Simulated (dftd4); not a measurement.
F₆Ga₂, singlet, geometry from GFN2-xTB (such geometries of metal compounds can be far from the true shape); dftd4 with D4 for pbe.

The dftd4 input:
```
$ dftd4 mol.xyz --func pbe --charge 0 --json dftd4.json --noedisp --property

# file mol.xyz
8

Ga     1.49344087    -0.01219312     0.00487667
Ga    -1.49344087     0.01219312    -0.00487667
F      0.00997629     1.22366173     0.00435718
F      2.24652535    -0.02381665     1.54492966
F      2.25665567    -0.01294933    -1.53022501
F     -0.00997629    -1.22366173    -0.00435718
F     -2.25665567     0.01294933     1.53022501
F     -2.24652535     0.02381665    -1.54492966
```

Output, abridged:

```
                    ____  _____ _____     ____  _  _
      -------------|  _ \|  ___|_   _|---|  _ \| || |------------
     |             | | | | |_    | | ___ | | | | || |_           |
     |             | |_| |  _|   | ||___|| |_| |__   _|          |
     |             |____/|_|     |_|     |____/   |_|            |
     |             ===================================           |
     |            E. Caldeweyher, S. Ehlert & S. Grimme          |
     |          Mulliken Center for Theoretical Chemistry        |
     |                    University of Bonn                     |
      -----------------------------------------------------------

Rational (Becke-Johnson) damping: pbe-D4-ATM
---------------------
  s6         1.0000
  s8         0.9595
  s9         1.0000
  a1         0.3857
  a2         4.8069
 alp        16.0000
--------------------

Atomic data, radii in Ångström:
------------------------------------------------------
   Z          R(cov)      r4/r2   hardness         EN
------------------------------------------------------
  31 Ga       1.4933     3.2394     0.3076     1.8100
   9 F        0.8533     1.2638     0.6693     3.9800
------------------------------------------------------

Atomic reference systems (in atomic units):
----------------------------------------------------------------------------
   Z        #      CN     q+Z       C6(AA)   #      CN     q+Z       C6(AA)
----------------------------------------------------------------------------
  31 Ga     1  0.0000 31.0000     493.8971   2  0.8882 31.0287     423.7069
            3  1.7872 31.0451     253.8416
   9 F      1  0.0000  9.0000       9.7374   2  0.7408  8.7523      11.7796
----------------------------------------------------------------------------

Atomic properties (in atomic units):
----------------------------------------------------------------------------
     #    Z              CN          q      C6(AA)        C8(AA)   alpha(0)
----------------------------------------------------------------------------
     1   31 Ga       3.2268     0.6868    235.4472    26468.5420    33.6020
     2   31 Ga       3.2268     0.6868    235.4472    26468.5420    33.6020
     3    9 F        1.3490    -0.1950     11.2237      192.0521     3.8580
     4    9 F        0.6939    -0.2459     11.7817      201.5996     3.9553
     5    9 F        0.6939    -0.2459     11.7817      201.5996     3.9553
     6    9 F        1.3490    -0.1950     11.2237      192.0521     3.8580
     7    9 F        0.6939    -0.2459     11.7817      201.5996     3.9553
     8    9 F        0.6939    -0.2459     11.7817      201.5996     3.9553
----------------------------------------------------------------------------

Molecular properties (in atomic units):
----------------------------------------
 molecular C6                2434.7825
 molecular C8              160191.1455
----------------------------------------

Dispersion energy:      -7.8089197032639E-03 Eh

[Info] JSON dump of results written to 'dftd4.json'
```
